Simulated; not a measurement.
Consider the formal loss of a carbene: `CC[O][InH][CH3]` → `[CH2]` (triplet) + `CC[O][InH2]`.

Computed with an electronic-structure code on PBE0-D4/def2-TZVP structures; ΔE is electronic, products minus reactants. CCSD(T)/CBS adds triple-zeta CCSD(T) − MP2 to the extrapolated MP2 energy (def2 sets, frozen cores). This one scheme is used for every species. Functionals use def2-TZVPP. Triplets are unrestricted, without spin–orbit coupling. Elements past krypton have def2 core potentials. For In outer-core shells are correlated without core-valence functions, which leaves a few kJ/mol of doubt a bond. One conformer a species, not always the lowest.

(1) Is it downhill or uphill in electronic energy at CCSD(T)/CBS, and by how much? (An estimate is asked.)

(2) What do these levels give: r2SCAN-D4, BHLYP-D4, ωB97M-V, PBE-QIDH, PBE, PBE0, LC-ωPBE, CCSD/def2-SVP, CCSD(T)/def2-SVP, HF/def2-TZVPP, HF/CBS(def2), CCSD/CBS(def2)? (An estimate is asked.)

Largest T1 diagnostic among the species: 0.016.

## Answers

(1) Computed: Uphill: ΔE = +4.88 eV.

(2) The calculation gave: r2SCAN-D4 4.59, BHLYP-D4 4.61, ωB97M-V 4.84, PBE-QIDH 4.80, PBE 4.83, PBE0 4.73, LC-ωPBE 4.67, CCSD/def2-SVP 4.47, CCSD(T)/def2-SVP 4.56, HF/def2-TZVPP 3.23, HF/CBS(def2) 3.23, CCSD/CBS(def2) 4.75 eV.

From BLYP to BHLYP (50 % exact exchange), in def2-TZVPP and without D4, ΔE moves by −0.11 eV. The D4 term adds +0.09 eV with B3LYP and +0.05 eV with PBE0; it sums over pairs of atoms, weighted by their polarisabilities, and B3LYP, whose exchange is more repulsive, gets the larger term.

B3LYP here is the variant with VWN-RPA as its local correlation; programs differ in this.

Wall-clock times of runs on species here (3 to 14 atoms): CCSD(T)/def2-SVP single point (3 runs), 0.46 to 11 s each on 2 threads, plus one NVIDIA H100 GPU for one of the runs; PBE0-D4/def2-TZVP vibrational analysis (3 runs), 1.9 s to 5.3 min each on 2 threads, plus one NVIDIA H100 GPU for one of the runs. The processor was AMD EPYC 7R13 (where recorded). Some hosts and some GPUs were shared, and the program was a development build.
